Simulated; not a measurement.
All-electron atom: neutral lithium in 1s1 2s1 2p1 (not the ground configuration).

All-electron calculation, Dirac Kohn-Sham, RPBE, spin-unpolarised, spherical densities, point nucleus; open shells fill j = l - 1/2 first. Program: a radial shooting solver on a logarithmic mesh with Libxc functionals.

Energy parts (eV):
part                    energy
total                 -141.306
kinetic                140.219
electron-nucleus      -315.082
Hartree                 65.223
exchange-correlation   -31.666

Orbitals (lengths in bohr, moments of r in powers of bohr; <r^-3> diverges for s and p1/2):
orbital	occ.	eigenvalue (eV)	<r^-3>
1s1/2	1	-76.1588	-
2s1/2	1	-5.2557	-
2p1/2	1	-2.8193	-
2p3/2	0	-2.8185	0.2789

The highest occupied level is 2p1/2 at -2.819 eV. Summed over all electrons, <r^2> = 21.99 bohr^2, which gives a Langevin (diamagnetic) susceptibility term of -17.4 x 10^-6 cm^3/mol. The density falls to 0.001 e/bohr^3 at r = 4.36 bohr.

The calculation behind this took 0.08 s on one thread (processor not recorded).
